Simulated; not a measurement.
The manganese ion Mn+, configuration [Ar] 3d3 4s1 4p2 (not the ground configuration). All-electron calculation, non-relativistic Kohn-Sham, LDA (Slater exchange, Perdew-Wang correlation), spin-polarised, spherical densities, point nucleus; open shells are filled with parallel spins first. Program: a radial shooting solver on a logarithmic mesh with Libxc functionals.

Local quantities along the radius. ELF = 1/(1 + alpha^2) is the electron localisation function; alpha = (tau - tau_W)/tau_unif compares the Pauli kinetic energy density with that of the uniform gas (summed over spins).

```
   r/bohr * ELF (the largest magnitude, 1, reaches the edge; | marks zero)
 0.003437 |                                                      *
 0.004511 |                                                      *
 0.005874 |                                                      *
  0.00771 |                                                      *
  0.01004 |                                                      *
  0.01318 |                                                      *
  0.01716 |                                                      *
  0.02252 |                                                      *
  0.02933 |                                                      *
   0.0385 |                                                     *
  0.05013 |                                                *
  0.06579 |                                 *
  0.08567 |                 *
   0.1125 |                *
   0.1464 |                               *
   0.1922 |                                           *
   0.2503 |                                            *
   0.3285 |                            *
   0.4277 |        *
   0.5615 |                      *
    0.737 |                                          *
   0.9596 |                                          *
     1.26 |                         *
     1.64 |          *
    2.153 |                           *
    2.803 |                                          *
     3.68 |                                      *
    4.791 |                   *
    6.289 | *
    8.189 *
```

On this mesh the ELF has minima near r = 0.098, 0.43, 1.6 bohr, which separate the shells, and maxima near 0.22 (0.83), 0.84 (0.81), 2.8 (0.79).

Self-consistent cycle (total energy in hartree, residual of the potential): 1: -1147.245256, 1e+00; 2: -1147.311373, 8e-01; 3: -1147.345897, 1e-01; 4: -1147.346266, 1e-02; 5: -1147.346284, 5e-03; 6: -1147.346288, 3e-03; 7: -1147.346289, 3e-04; 8: -1147.346289, 5e-06; 9: -1147.346289, 3e-06; 10: -1147.346289, 2e-07; 11: -1147.346289, 4e-08; 12: -1147.346289, 3e-09.

Time and hardware: the run behind this took 0.22 s of wall time on one thread (processor not recorded).
